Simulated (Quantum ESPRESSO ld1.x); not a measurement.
Results of a calculation; reference values are marked as such.
Cm1.5+, configuration [Rn] 5f7 7s(up 1, down 0.5) (fractional occupations, a model configuration). Code: ld1.x of Quantum ESPRESSO 7.5. Model: scalar-relativistic Kohn-Sham, LDA (Slater exchange, Perdew-Zunger correlation), spin-polarised, spherical densities, point nucleus; open shells are filled with parallel spins first.

Normalised radial functions P(r) = r R(r), r in bohr:

r	5f down
0.0008381	0.0000
0.001145	0.0000
0.001577	0.0000
0.002154	0.0000
0.002967	0.0000
0.004053	0.0000
0.005537	0.0000
0.007625	0.0001
0.01042	0.0002
0.01435	0.0006
0.0196	0.0018
0.02677	0.0052
0.03687	0.0145
0.05037	0.0370
0.06937	0.0880
0.09477	0.1815
0.1295	0.3203
0.1783	0.4606
0.2436	0.4776
0.3354	0.2431
0.4582	-0.2222
0.626	-0.7102
0.8621	-0.9556
1.178	-0.8768
1.622	-0.6192
2.216	-0.3579
3.027	-0.1674
4.169	-0.0581
5.695	-0.0138
7.843	-0.0017
10.72	-0.0001

5f down (empty): eigenvalue -16.204 eV, 1 radial node at r = 0.400 bohr, <r> = 1.24 bohr, 90 % of the charge inside 2.01 bohr.

The run behind this took 1.1 s (wall time) on one thread (processor not recorded).
